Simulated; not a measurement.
Two isomers of CH6O2SSi: A = `CO[SiH](O)S`, B = `CS[SiH](O)O`.

Gas-phase electronic energies from the program, PBE0-D4/def2-TZVP geometries. CBS: MP2 limit from def2 TZ/QZ plus the TZ coupled-cluster correction, frozen cores. Functionals use def2-TZVPP. B3LYP here is the variant with VWN-RPA as its local correlation; programs differ in this. One conformer a species, not always the lowest.

Task: Which isomer does CCSD(T)/CBS put lower? Give the gap. (Best estimate.)

Result: Computed: B, by 10.7 kcal/mol.

Task: Give E(B) − E(A) in kcal/mol with ωB97M-V, B3LYP, CCSD(T)/def2-TZVPP, HF/def2-TZVPP, CCSD/def2-TZVPP, MP2/def2-TZVPP, B3LYP-D4. (Estimate.)

Result: Computed: ωB97M-V -10.0, B3LYP -9.1, CCSD(T)/def2-TZVPP -9.7, HF/def2-TZVPP -7.3, CCSD/def2-TZVPP -9.2, MP2/def2-TZVPP -11.2, B3LYP-D4 -9.4. None reverses the order clearly.

Largest T1 diagnostic: 0.011.

In def2-TZVPP, CCSD(T) changes the Hartree–Fock value by −2.3 kcal/mol (the triples alone add −0.4 kcal/mol) and MP2 changes it by −3.9 kcal/mol.

Wall times of runs on species here (11 atoms): PBE0-D4/def2-TZVPP single point (2 runs), 3.4 to 3.6 s each; CCSD(T)/def2-TZVPP single point (2 runs), 3.1 to 3.3 min each. They ran on 4 threads of Arm Neoverse V1. The hosts were shared, and the program was a development build.
